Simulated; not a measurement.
Problem. Coulomb parameter of the 4d shell of the zirconium ion Zr2+ in the model configuration [Kr] 4d1 5s1, as a second difference U = [E(n + 0.5) + E(n - 0.5) - 2 E(n)] / (0.5)^2 with all orbitals relaxed. "Bare": the charge of the atom changes with n. "Screened": the 5s shell takes up the change at fixed total charge, which measures U(4d,4d) + U(5s,5s) - 2 U(4d,5s). Calculated with a radial shooting solver on a logarithmic mesh with Libxc functionals: Dirac Kohn-Sham, LDA (Slater exchange, Perdew-Wang correlation), spin-unpolarised, spherical densities, finite nucleus; open shells are shared between the two j in proportion to 2j + 1; Fermi nuclear charge, rms radius 4.2694 fm. Estimate both.

Solution. U(bare) = 10.637 eV, U(screened by 5s) = 1.140 eV.

Cost: 5 timed runs behind this needed 0.14 to 0.15 s of wall time each (median 0.15 s), on one thread (processor not recorded).
